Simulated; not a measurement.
Values are calculated unless marked as measured or tabulated.
No LXII, 41 electrons, occupied as [Kr] 4d4 6p1 (not the ground configuration).

Level of theory: scalar-relativistic Kohn-Sham, LDA (Slater exchange, Perdew-Wang correlation), spin-polarised, spherical densities, finite nucleus; open shells are filled with parallel spins first (spin-orbit coupling, left out, can overturn this in heavy ions); Fermi nuclear charge, rms radius 5.9 fm (estimated from 0.836 A^(1/3) + 0.57 fm) (a radial shooting solver on a logarithmic mesh with Libxc functionals).

Energy parts (hartree):
| part | energy |
|---|---|
| total | -33433.1666 |
| kinetic | 41995.4244 |
| electron-nucleus | -80978.4625 |
| Hartree | 5952.4819 |
| exchange-correlation | -402.6104 |

Orbitals (lengths in bohr, moments of r in powers of bohr; <r^-3> diverges for s and p1/2):
| orbital | occ. | eigenvalue (hartree) | <r^-3> |
|---|---|---|---|
| 1s up | 1 | -5638.733 | - |
| 1s down | 1 | -5638.706 | - |
| 2s up | 1 | -1205.215 | - |
| 2s down | 1 | -1204.957 | - |
| 2p up | 3 | -986.8811 | 74740 |
| 2p down | 3 | -986.6412 | 74760 |
| 3s up | 1 | -407.6444 | - |
| 3s down | 1 | -407.4582 | - |
| 3p up | 3 | -347.8355 | 19470 |
| 3p down | 3 | -347.6329 | 19480 |
| 3d up | 5 | -305.3238 | 1951 |
| 3d down | 5 | -305.0722 | 1951 |
| 4s up | 1 | -189.5000 | - |
| 4s down | 1 | -188.8864 | - |
| 4p up | 3 | -167.7578 | 6718 |
| 4p down | 3 | -167.1518 | 6710 |
| 4d up | 4 | -150.8880 | 668.5 |
| 4d down | 0 | -150.2775 | 668.3 |
| 6p up | 1 | -65.16365 | 1598 |
| 6p down | 0 | -64.68611 | 1593 |

The highest occupied level is 6p up at -1773.2 eV. The configuration is held as typed, so some empty levels lie below it. The electron density at the nucleus is 1.628e+07 e/bohr^3 (large components only). Spin moment in Bohr magnetons: 5.

Time and hardware: the run behind this took 0.25 s (wall time) on one thread of Arm Neoverse N1. The host was shared with other jobs.
